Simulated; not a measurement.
Lv I, configuration [Rn] 5f14 6d10 7s2 7p4 (a chosen configuration; the ground configuration is not known). Calculated with a radial shooting solver on a logarithmic mesh with Libxc functionals: scalar-relativistic Kohn-Sham, SCAN, spin-unpolarised, spherical densities, finite nucleus; meta-GGA in the generalised Kohn-Sham scheme; Fermi nuclear charge, rms radius 6.12 fm (estimated from 0.836 A^(1/3) + 0.57 fm).

Radial electron density D(r) = 4 pi r^2 rho(r):

r (bohr),D(r) (e/bohr)
0.0004332,37.92
0.0005966,52.73
0.0008216,71.67
0.001131,94.89
0.001546,120.9
0.002129,148.7
0.002932,173.0
0.004037,187.4
0.00556,186.1
0.007656,170.2
0.01054,154.7
0.01452,164.8
0.01984,207.4
0.02732,245.5
0.03762,226.5
0.05181,194.0
0.07135,229.3
0.09825,236.0
0.1353,173.4
0.1863,191.0
0.2546,155.5
0.3506,83.16
0.4828,84.28
0.6648,54.63
0.9156,30.57
1.261,17.96
1.736,8.410
2.391,3.679
3.267,1.560
4.499,0.4721
6.195,0.07070
8.532,0.004017

D(r) has 5 maxima, at r = 0.00463, 0.0291, 0.0858, 0.202, 0.460 bohr, and minima at 0.0113, 0.0522, 0.147, 0.377 bohr, inside which lie 1.76, 10.45, 30.32, 62.67 electrons.

Run time: the calculation behind this took 0.2 s (wall time) on one thread (processor not recorded).
